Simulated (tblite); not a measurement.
Give a GFN2-xTB geometry of `C1=C(CCP1P)F`.

```
atom  x, y, z in Å
F1    -1.789    2.174    0.454
C2    -0.976    1.181    0.055
C3     0.161    1.377   -0.598
P4     0.995   -0.189   -0.997
P5     2.087   -0.399    0.885
C6    -0.554   -1.125   -0.505
C7    -1.376   -0.215    0.406
H8     0.548    2.339   -0.888
H9     3.061    0.511    0.481
H10    2.825   -1.481    0.405
H11   -0.300   -2.075   -0.033
H12   -1.101   -1.343   -1.426
H13   -2.450   -0.360    0.279
H14   -1.132   -0.396    1.459
```

Any rigid rotation of these coordinates is as good. Atoms count from 1 in this order. The C–C distances run from 1.326 Å (C2=C3, drawn double) to 1.527 Å (C6–C7, drawn single), a spread of 0.201 Å. The C–P distances run from 1.818 Å (C3–P4, drawn single) to 1.875 Å (P4–C6, drawn single), a spread of 0.057 Å. P5 (three-coordinate phosphorus) is pyramidal (angles 92.4°, 92.1° and 92.1°, sum 276.7°, 0.86 Å off the plane of its three neighbours). The 5-membered ring C2–C3–P4–C6–C7 has internal angles of 89.7° to 118.9°; it is puckered, 0.12 Å rms from its mean plane, widest ring torsion 25°.

Bonds between heavy atoms (Å): F1–C2 1.344, C2=C3 1.326, C3–P4 1.818, P4–P5 2.186, P4–C6 1.875, C6–C7 1.527, C2–C7 1.494.

Structure optimised with GFN2-xTB, isolated species.

Point group: C1 (no symmetry element, even within 0.4 Å). Its GFN2-xTB frequencies are all real (lowest 84 cm⁻¹). The numbers are those of one conformer (C3–P4–P5–H -79° and -172°, C2–C3–P4–P5 -87°, C3–P4–C6–C7 -21°, P4–C6–C7–C2 25°, F1–C2–C7–C6 163°). 3 starts were optimised and ended at 0.00, 0.00 and 3.77 kcal/mol (GFN2-xTB); the lowest of these is shown.

All values are computed, not measured.
